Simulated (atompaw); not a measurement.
## PBE PAW (atompaw) dataset for Dy, non-relativistic all-electron reference.

* Element: Dy
* Generator: atompaw 4.2.0.5
* Type: PAW
* Functional: PBE
* Relativity: non-relativistic
* Frozen core: [Kr] 4d10
* Valence charge: 20
* Reference configuration: 4f10 5s2 5p6 5d0 6s0.5 6p0 (charge +1.5)
* Partial waves: 5s (bound): rc 1.55 bohr; 6s (bound): rc 2.70 bohr; 5p (bound): rc 2.70 bohr; 6p (bound, empty): rc 2.70 bohr; 5d (bound, empty): rc 2.70 bohr; 5d channel at -0.4 Ry: rc 2.70 bohr; 4f (bound): rc 0.70 bohr; 4f channel at 3.4 Ry: rc 0.70 bohr
* Local potential: ultrasoft scheme with l = 4 at 0 Ry, radius 2.10 bohr
* Core correction: smooth core density matched at 2.60 bohr
* Augmentation charge: besselshape compensation charge, radius 2.50 bohr; PAW radius 2.70 bohr; waves and projectors: custom polynom2 7 10 vanderbiltortho

Problem. Does the generator finish with these settings?

Solution. No. atompaw 4.2.0.5 stopped with "atompaw: The overlap operator has at least one negative eigenvalue!": the overlap operator built from these waves and projectors is not positive definite.

Timing: the atompaw run behind this lasted 1.8 s of wall time on one thread (processor not recorded).
